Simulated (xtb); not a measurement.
H₆Al₂O₂, triplet, at a GFN2-xTB geometry of the parent state (such geometries of metal compounds can be far from the true shape) (a higher spin typed on purpose: for a closed-shell molecule this is an excited state); GFN0-xTB in xtb 6.7.1.

xtb was given this input:
```
$ xtb mol.xyz --gfn 0 --chrg 0 --uhf 2 --json

# file mol.xyz
10

Al     1.36847946     0.15965929     0.00308650
Al    -1.36847946    -0.15965929    -0.00308650
O     -0.14081808     1.20708910    -0.00529499
H     -0.25165723     2.15719961    -0.00946273
H      2.06409913     0.24681461     1.37200260
H      2.07156492     0.23568967    -1.36267493
O      0.14081808    -1.20708910     0.00529499
H      0.25165723    -2.15719961     0.00946273
H     -2.07156492    -0.23568967     1.36267493
H     -2.06409913    -0.24681461    -1.37200260
```

What the program printed (banner, timings and long lists left out):

```
   ID    Z sym.   atoms
    1   13 Al     1, 2
    2    8 O      3, 7
    3    1 H      4-6, 8-10

           -------------------------------------------------
          |                Calculation Setup                |
           -------------------------------------------------

           -------------------------------------------------
          |                 G F N 0 - x T B                 |
           -------------------------------------------------

          ...................................................
          :                      SETUP                      :
          :.................................................:
          :  # basis functions                  40          :
          :  # atomic orbitals                  38          :
          :  # shells                           22          :
          :  # electrons                        24          :
          :  electronic temp.          300.0000000     K    :
          :  accuracy                    1.0000000          :
          :  -> integral cutoff          0.2500000E+02      :
          :  -> integral neglect         0.1000000E-07      :
          ...................................................

         :::::::::::::::::::::::::::::::::::::::::::::::::::::
         ::                     SUMMARY                     ::
         :::::::::::::::::::::::::::::::::::::::::::::::::::::
         :: total energy             -12.411723504457 Eh    ::
         :: gradient norm              0.034646058560 Eh/a0 ::
         :: HOMO-LUMO gap              0.319105878432 eV    ::
         ::.................................................::
         :: H0 energy                -12.402924234537 Eh    ::
         :: repulsion energy           0.075553878777 Eh    ::
         :: electrostat energy        -0.082111548981 Eh    ::
         :: -> Gsolv                   0.000000000000 Eh    ::
         ::    -> Gsasa                0.000000000000 Eh    ::
         ::    -> Gshift               0.000000000000 Eh    ::
         :: dispersion energy         -0.002241599717 Eh    ::
         :: short-range corr.          0.000000000000 Eh    ::
         :: add. restraining           0.000000000000 Eh    ::
         :: total charge               0.000000000000 e     ::
         :::::::::::::::::::::::::::::::::::::::::::::::::::::

           -------------------------------------------------
          |                Property Printout                |
           -------------------------------------------------

    * Orbital Energies and Occupations

         #    Occupation            Energy/Eh            Energy/eV
      -------------------------------------------------------------
         1        2.0000           -0.6971581             -18.9706
         2        2.0000           -0.6962241             -18.9452
         3        2.0000           -0.5559353             -15.1278
         4        2.0000           -0.5359806             -14.5848
         5        2.0000           -0.5323712             -14.4866
         6        2.0000           -0.5121786             -13.9371
         7        2.0000           -0.5087560             -13.8440
         8        2.0000           -0.4995530             -13.5935
         9        2.0000           -0.4510294             -12.2731
        10        2.0000           -0.4499028             -12.2425
        11        1.6904           -0.4335827             -11.7984
        12        1.3096           -0.4320587             -11.7569
        13        0.9979           -0.2248142              -6.1175 (HOMO)
        14        0.0021           -0.2130873              -5.7984 (LUMO)
        15                         -0.1885385              -5.1304
        16                         -0.1747384              -4.7549
        17                         -0.1738218              -4.7299
        18                         -0.1550603              -4.2194
        19                         -0.1146196              -3.1190
        20                         -0.1109340              -3.0187
        21                         -0.1081474              -2.9428
        22                         -0.0959068              -2.6098
        23                         -0.0861989              -2.3456
        24                         -0.0694122              -1.8888
       ...                                ...                  ...
        38                          4.0329505             109.7422
      -------------------------------------------------------------
                  HL-Gap            0.0117269 Eh            0.3191 eV
             Fermi-level            0.0000000 Eh            0.0000 eV

     #   Z          covCN         q      C6AA      α(0)
     1  13 Al       4.025     0.318   139.017    22.960
     2  13 Al       4.025     0.318   139.017    22.960
     3   8 O        2.261    -0.476    22.136     6.368
     4   1 H        0.806     0.213     1.055     1.613
     5   1 H        0.883    -0.027     3.596     2.968
     6   1 H        0.883    -0.027     3.596     2.968
     7   8 O        2.261    -0.476    22.136     6.368
     8   1 H        0.806     0.213     1.055     1.613
     9   1 H        0.883    -0.027     3.596     2.968
    10   1 H        0.883    -0.027     3.596     2.968

 Mol. C6AA /au·bohr⁶  :       1770.579282
 Mol. C8AA /au·bohr⁸  :      92171.630044
 Mol. α(0) /au        :         73.755199

Wiberg/Mayer (AO) data.
largest (>0.10) Wiberg bond orders for each atom

 ---------------------------------------------------------------------------
     #   Z sym  total        # sym  WBO       # sym  WBO       # sym  WBO
 ---------------------------------------------------------------------------
     1  13 Al   3.183 --     5 H    0.870     6 H    0.870     7 O    0.549
                             3 O    0.549     2 Al   0.121     4 H    0.109
                             8 H    0.109
     2  13 Al   3.183 --    10 H    0.870     9 H    0.870     3 O    0.549
                             7 O    0.549     1 Al   0.121     8 H    0.109
                             4 H    0.109
     3   8 O    2.210 --     4 H    0.937     2 Al   0.549     1 Al   0.549
                             7 O    0.101
     4   1 H    1.305 --     3 O    0.937     8 H    0.116     1 Al   0.109
                             2 Al   0.109
     5   1 H    0.888 --     1 Al   0.870
     6   1 H    0.888 --     1 Al   0.870
     7   8 O    2.210 --     8 H    0.937     1 Al   0.549     2 Al   0.549
                             3 O    0.101
     8   1 H    1.305 --     7 O    0.937     4 H    0.116     2 Al   0.109
                             1 Al   0.109
     9   1 H    0.888 --     2 Al   0.870
    10   1 H    0.888 --     2 Al   0.870
 ---------------------------------------------------------------------------

Topologies differ in total number of bonds
Writing topology from bond orders to xtbtopo.mol

 dipole moment from electron density (au)
     X       Y       Z
  -0.0000   0.0000   0.0000  total (Debye):    0.000

           -------------------------------------------------
          | TOTAL ENERGY              -12.411723504457 Eh   |
          | GRADIENT NORM               0.034646058560 Eh/α |
          | HOMO-LUMO GAP               0.319105878432 eV   |
           -------------------------------------------------

normal termination of xtb
```
